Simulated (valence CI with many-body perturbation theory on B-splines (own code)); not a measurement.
**Fl63+: E2, M1 decay**

Computed by valence CI with perturbative core correlation (CI+MBPT): five valence electrons over a frozen Dirac-Fock core [Kr] 4d10, a basis of 7 s, 7 p, 7 d, 7 f, 4 g, 2 h functions for each j, with the one-electron correlation potential Σ1, the two-electron term Σ2, the three-electron term Σ3, Breit, model QED; selected CI, second order for the rest, scaled by the run's own slope (own B-spline code, finite nucleus).

No measured spectrum was set against this ion. As an estimate, large intervals hold to a few tenths of a per cent, small ones and those within an open d or f shell to about a per cent. Among the levels kept, up to 440 cm⁻¹ of a level comes from second order outside the variational space, and about a tenth of that is noise between levels of different J, which matters for small intervals. Only levels of the ground parity were solved; by the run's estimate the other parity begins above the list, which can be wrong where configurations are misplaced. The start configuration was taken from a lighter ion of the sequence.

Lines 51 to 100 of 120 in falling wavelength, among levels below 112.19 eV, chosen from the decays that carry over 1 % of a level's rate. Wavelengths and rates use the calculated energies. Electric multipoles are in the length gauge, E1 and E2 with the static RPA response of the core. Weak lines are less certain than strong ones. Lines between different terms over intervals too small for the method are left out, as are lines whose strength nearly cancels. Branching is blank where the lifetime is uncertain.

Levels are named by their leading jj configuration (3d3/2^4 stands for four electrons in 3d with j = 3/2), which in mixed levels can hold well under half, so a name can repeat and another be missing. Letters in brackets count levels of one name in rising energy.

| λ vac (nm) | Upper | Lower | Type | A (s⁻¹) | Branch % |
| --- | --- | --- | --- | --- | --- |
| 30.57 | (4f5/2^3 4f7/2^2) J=11/2 [a] | (4f5/2^4 4f7/2) J=11/2 [a] | M1 | 4.52e+05 | 35.7 |
| 30.49 | (4f5/2^3 4f7/2^2) J=13/2 [a] | (4f5/2^4 4f7/2) J=13/2 | M1 | 6.98e+05 | 62.3 |
| 30.28 | (4f5/2^3 4f7/2^2) J=7/2 [b] | (4f5/2^4 4f7/2) J=7/2 [b] | M1 | 1.45e+05 | 16.2 |
| 30.06 | (4f5/2^3 4f7/2^2) J=9/2 [b] | (4f5/2^4 4f7/2) J=7/2 [b] | M1 | 1.83e+05 | 18.4 |
| 29.86 | (4f5/2^3 4f7/2^2) J=13/2 [a] | (4f5/2^4 4f7/2) J=11/2 [a] | M1 | 3.88e+05 | 34.6 |
| 29.81 | (4f5/2^3 4f7/2^2) J=5/2 [c] | (4f5/2^4 4f7/2) J=5/2 [b] | M1 | 1.05e+05 | 21.9 |
| 29.40 | (4f5/2^4 4f7/2) J=7/2 [a] | (4f5/2^5) J=5/2 | M1 | 1.38e+06 | 100.0 |
| 29.40 | (4f5/2^3 4f7/2^2) J=11/2 [a] | (4f5/2^4 4f7/2) J=9/2 [a] | M1 | 7.40e+05 | 58.5 |
| 29.09 | (4f5/2^3 4f7/2^2) J=9/2 [d] | (4f5/2^4 4f7/2) J=9/2 [b] | M1 | 5.62e+04 | 5.5 |
| 28.98 | (4f5/2^3 4f7/2^2) J=11/2 [c] | (4f5/2^4 4f7/2) J=9/2 [b] | M1 | 2.89e+05 | 29.4 |
| 28.80 | (4f5/2^3 4f7/2^2) J=15/2 [a] | (4f5/2^4 4f7/2) J=15/2 | M1 | 1.08e+06 | 88.7 |
| 28.80 | (4f5/2^3 4f7/2^2) J=9/2 [c] | (4f5/2^4 4f7/2) J=7/2 [b] | M1 | 4.14e+05 | 60.7 |
| 28.20 | (4f5/2^4 4f7/2) J=5/2 [a] | (4f5/2^5) J=5/2 | M1 | 1.18e+06 | 100.0 |
| 28.05 | (4f5/2^3 4f7/2^2) J=3/2 [a] | (4f5/2^4 4f7/2) J=1/2 | M1 | 9.70e+05 | 57.0 |
| 27.91 | (4f5/2^3 4f7/2^2) J=1/2 | (4f5/2^4 4f7/2) J=1/2 | M1 | 2.68e+05 | 15.0 |
| 27.50 | (4f5/2^4 4f7/2) J=3/2 [a] | (4f5/2^5) J=5/2 | M1 | 7.18e+05 | 100.0 |
| 27.46 | (4f5/2^3 4f7/2^2) J=13/2 [a] | (4f5/2^4 4f7/2) J=15/2 | M1 | 1.50e+04 | 1.3 |
| 27.45 | (4f5/2^3 4f7/2^2) J=5/2 [a] | (4f5/2^4 4f7/2) J=3/2 [a] | M1 | 7.53e+05 | 29.5 |
| 27.44 | (4f5/2^3 4f7/2^2) J=17/2 [a] | (4f5/2^4 4f7/2) J=15/2 | M1 | 8.37e+05 | 100.0 |
| 27.42 | (4f5/2^3 4f7/2^2) J=15/2 [b] | (4f5/2^4 4f7/2) J=13/2 | M1 | 5.56e+05 | 99.8 |
| 27.33 | (4f5/2^3 4f7/2^2) J=7/2 [c] | (4f5/2^4 4f7/2) J=9/2 [b] | M1 | 3.21e+05 | 48.6 |
| 26.98 | (4f5/2^3 4f7/2^2) J=9/2 [d] | (4f5/2^4 4f7/2) J=7/2 [b] | M1 | 1.52e+05 | 14.9 |
| 26.87 | (4f5/2^3 4f7/2^2) J=9/2 [a] | (4f5/2^4 4f7/2) J=7/2 [a] | M1 | 2.25e+06 | 92.0 |
| 26.78 | (4f5/2^3 4f7/2^2) J=5/2 [a] | (4f5/2^4 4f7/2) J=5/2 [a] | M1 | 9.46e+05 | 37.0 |
| 26.64 | (4f5/2^3 4f7/2^2) J=7/2 [b] | (4f5/2^4 4f7/2) J=9/2 [a] | M1 | 6.97e+05 | 77.9 |
| 26.62 | (4f5/2^3 4f7/2^2) J=13/2 [b] | (4f5/2^4 4f7/2) J=13/2 | M1 | 1.48e+05 | 23.8 |
| 26.61 | (4f5/2^3 4f7/2^2) J=11/2 [b] | (4f5/2^4 4f7/2) J=13/2 | M1 | 6.36e+04 |  |
| 26.47 | (4f5/2^3 4f7/2^2) J=9/2 [b] | (4f5/2^4 4f7/2) J=9/2 [a] | M1 | 4.47e+05 | 45.0 |
| 26.37 | (4f5/2^3 4f7/2^2) J=3/2 [a] | (4f5/2^4 4f7/2) J=3/2 [a] | M1 | 5.66e+05 | 33.3 |
| 26.36 | (4f5/2^3 4f7/2^2) J=9/2 [c] | (4f5/2^4 4f7/2) J=11/2 [a] | M1 | 1.93e+05 | 28.3 |
| 26.31 | (4f5/2^3 4f7/2^2) J=5/2 [c] | (4f5/2^4 4f7/2) J=7/2 [b] | M1 | 1.45e+05 | 30.2 |
| 26.25 | (4f5/2^3 4f7/2^2) J=1/2 | (4f5/2^4 4f7/2) J=3/2 [a] | M1 | 1.52e+06 | 85.0 |
| 26.24 | (4f5/2^3 4f7/2^2) J=7/2 [a] | (4f5/2^4 4f7/2) J=5/2 [a] | M1 | 1.33e+06 | 65.0 |
| 26.14 | (4f5/2^3 4f7/2^2) J=13/2 [b] | (4f5/2^4 4f7/2) J=11/2 [a] | M1 | 2.51e+04 | 4.0 |
| 26.13 | (4f5/2^3 4f7/2^2) J=11/2 [b] | (4f5/2^4 4f7/2) J=11/2 [a] | M1 | 3.23e+05 |  |
| 25.89 | (4f5/2^4 4f7/2) J=1/2 | (4f5/2^5) J=5/2 | E2 | 1.86e+02 | 29.7 |
| 25.78 | (4f5/2^3 4f7/2^2) J=5/2 [a] | (4f5/2^4 4f7/2) J=7/2 [a] | M1 | 8.34e+05 | 32.6 |
| 25.76 | (4f5/2^3 4f7/2^2) J=3/2 [a] | (4f5/2^4 4f7/2) J=5/2 [a] | M1 | 1.49e+05 | 8.8 |
| 25.51 | (4f5/2^3 4f7/2^2) J=13/2 [c] | (4f5/2^4 4f7/2) J=11/2 [a] | M1 | 3.21e+05 | 88.3 |
| 25.49 | (4f5/2^3 4f7/2^2) J=9/2 [c] | (4f5/2^4 4f7/2) J=9/2 [a] | M1 | 1.71e+04 | 2.5 |
| 25.45 | (4f5/2^3 4f7/2^2) J=7/2 [c] | (4f5/2^4 4f7/2) J=7/2 [b] | M1 | 2.95e+05 | 44.6 |
| 25.28 | (4f5/2^3 4f7/2^2) J=7/2 [a] | (4f5/2^4 4f7/2) J=7/2 [a] | M1 | 5.09e+05 | 24.9 |
| 25.27 | (4f5/2^3 4f7/2^2) J=11/2 [b] | (4f5/2^4 4f7/2) J=9/2 [a] | M1 | 4.47e+04 |  |
| 24.88 | (4f5/2^3 4f7/2^2) J=19/2 | (4f5/2^4 4f7/2) J=15/2 | E2 | 4.85e+01 | 7.4 |
| 24.84 | (4f5/2^3 4f7/2^2) J=5/2 [b] | (4f5/2^4 4f7/2) J=3/2 [a] | M1 | 3.60e+05 | 22.2 |
| 24.83 | (4f5/2^3 4f7/2^2) J=9/2 [d] | (4f5/2^4 4f7/2) J=11/2 [a] | M1 | 4.12e+05 | 40.3 |
| 24.75 | (4f5/2^3 4f7/2^2) J=11/2 [c] | (4f5/2^4 4f7/2) J=11/2 [a] | M1 | 7.08e+04 | 7.2 |
| 24.73 | (4f5/2^4 4f7/2) J=9/2 [a] | (4f5/2^5) J=5/2 | E2 | 1.17e+02 | 2.7 |
| 24.62 | (4f5/2^3 4f7/2^2) J=3/2 [b] | (4f5/2^4 4f7/2) J=1/2 | M1 | 1.23e+05 | 15.3 |
| 24.44 | (4f5/2^3 4f7/2^2) J=17/2 [b] | (4f5/2^4 4f7/2) J=15/2 | M1 | 1.20e+03 | 95.7 |

Timing: the run behind this took 7.3 min on one thread of Intel Xeon at 2.3 GHz. The host was shared with other jobs.
